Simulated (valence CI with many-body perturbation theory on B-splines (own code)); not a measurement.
**Cf XXXVI: calculated level list**

Computed by relativistic CI+MBPT: three valence electrons over a frozen Dirac-Fock core [Kr] 4d10 4f14, a basis of 11 s, 11 p, 9 d, 7 f, 5 g, 2 h, 1 i functions for each j, with the one-electron correlation potential Σ1, the two-electron term Σ2, the three-electron term Σ3, Breit, model QED; selected CI, second order for the rest (own B-spline code, finite nucleus).

The last digits are not significant, and no measured levels were compared; by estimate large intervals hold to a few tenths of a per cent, small ones and those within an open d or f shell to about a per cent. The list stops below the first excitations out of the core.

Levels 1 to 7 of 7, with energies above the lowest level, (5s^2 5p1/2) J=1/2. "Leading %" is the weight of the configuration and term that name the level; weights of strongly mixed levels are sums over their largest components and can fall short. In the jj column 3d3/2^4 stands for four electrons in 3d with j = 3/2. Lifetimes count E1, E2, E3, M1 and M2 decay at the calculated energies, and are blank where another channel may lead or the interval is too uncertain; long ones can be off by a factor of two.

```tsv
No.	Configuration	Term	J	E (cm⁻¹)	Leading %	Leading jj	g	Lifetime
1	5s²5p	²P°	1/2	0	100	5s^2 5p1/2 (100 %)	0.661	
2	5s5p²	⁴P	1/2	646620	52	5s 5p1/2^2 (99 %)	2.117	28.0 ps
3	5s²5p	²P°	3/2	887210	99	5s^2 5p3/2 (99 %)	1.331	80.4 ns
4	5s5p²	⁴P	3/2	1457600	89	5s 5p1/2 5p3/2 (100 %)	1.643	95.8 ps
5	5s5p²	²D	5/2	1506000	61	5s 5p1/2 5p3/2 (99 %)	1.348	62.8 ps
6	5s5p²	²D	3/2	1567700	60	5s 5p1/2 5p3/2 (97 %)	1.006	1.52 ps
7	5s5p²	²P	1/2	1573900	69	5s 5p1/2 5p3/2 (99 %)	1.271	961 fs
```

The ionisation energy to 5s² ¹S0 of the next ion comes out as 1302.9 eV (NIST: 1300 ± 60 eV (theoretical)). All 7 levels together are meant to be complete up to 1872600 cm⁻¹.

Timing: the run behind this took 65 s of wall time on one thread of Intel Xeon 6975P-C (Granite Rapids). The host was shared with other jobs, which can slow a run.
